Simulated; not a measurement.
All-electron atom: No3+ in [Xe] 4f14 5d10 5f13.25 6s1.75 6p6 (fractional occupations, a model configuration). Method: scalar-relativistic Kohn-Sham, RPBE, spin-polarised, spherical densities, point nucleus; open shells are filled with parallel spins first (spin-orbit coupling, left out, can overturn this in heavy ions); computed with a radial shooting solver on a logarithmic mesh with Libxc functionals. Some entries of the table are withheld. Estimate them.

orbital,occ.,eigenvalue (eV),<r^2> (bohr^2),<r> (bohr)
1s up,1,-150511.5,0.0001914,0.01157
1s down,1,-150511.4,0.0001914,0.01157
2s up,1,-29347.81,0.002822,0.04856
2s down,1,-29347.79,0.002822,0.04856
2p up,3,-23284.22,0.002707,0.04692
2p down,3,-23284.21,0.002707,0.04692
3s up,1,-7663.985,0.01817,0.1258
3s down,1,-7663.852,0.01817,0.1258
3p up,3,-6021.897,0.02052,0.1329
3p down,3,-6021.755,0.02052,0.1329
3d up,5,-4838.440,0.01727,0.1216
3d down,5,-4838.325,0.01727,0.1216
4s up,1,-2084.966,0.08211,0.2698
4s down,1,-2084.871,0.08211,0.2698
4p up,3,-1552.070,0.09939,0.2959
4p down,3,-1551.987,0.09938,0.2959
4d up,5,-1100.944,0.1073,0.3056
4d down,5,-1100.850,0.1073,0.3056
4f up,7,-650.6496,0.1005,0.2945
4f down,7,-650.5119,0.1005,0.2945
5s up,1,-505.6417,0.3317,0.5447
5s down,1,-505.2637,0.3315,0.5446
5p up,3,-334.1713,0.4330,0.6212
5p down,3,-333.6997,0.4328,0.6210
5d up,5,-178.2808,0.5809,0.7153
5d down,5,-177.7228,0.5804,0.7150
6s up,1,(1),1.581,1.190
6s down,0.75,(2),1.586,1.192
6p up,3,-54.7389,2.539,1.503
6p down,3,-54.3087,2.555,1.508
5f up,7,-36.7324,1.227,1.007
5f down,6.25,-36.1371,1.235,1.010

Answer. 
(1) 6s up eigenvalue (eV): -94.6015
(2) 6s down eigenvalue (eV): -93.9947

Time and hardware: the run behind this took 0.42 s (wall time) on one thread (processor not recorded).
